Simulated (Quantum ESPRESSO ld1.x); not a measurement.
Values are calculated unless marked as measured or tabulated.
Isoelectronic series with 3 electrons, each ion in its NIST ground configuration. Code: ld1.x of Quantum ESPRESSO 7.5. Model: scalar-relativistic Kohn-Sham, LDA (Slater exchange, Perdew-Zunger correlation), spin-polarised, spherical densities, point nucleus; open shells are filled with parallel spins first. Total energies (hartree) and mean radii <r> (bohr) (* marks an orbital that is empty in some or all of the ions):

| ion | configuration | E (hartree) | 2p up* | 2s down* | 2s up | 1s down |
|---|---|---|---|---|---|---|
| Cf95+ | [He] 2s1 | -12635.924 | 0.04694 | 0.05011 | 0.05009 | 0.01232 |
| Es96+ | [He] 2s1 | -12955.301 | 0.04636 | 0.04931 | 0.04929 | 0.01212 |
| Fm97+ | [He] 2s1 | -13281.583 | 0.04578 | 0.04852 | 0.04850 | 0.01192 |
| Md98+ | [He] 2s1 | -13615.007 | 0.04522 | 0.04774 | 0.04772 | 0.01172 |
| No99+ | [He] 2s1 | -13955.830 | 0.04467 | 0.04697 | 0.04695 | 0.01153 |
| Lr100+ | [He] 2s1 | -14304.325 | 0.04413 | 0.04621 | 0.04619 | 0.01134 |

Run times: 6 timed runs behind this took 0.66 to 0.71 s of wall time each (median 0.67 s), on one thread (processor not recorded).
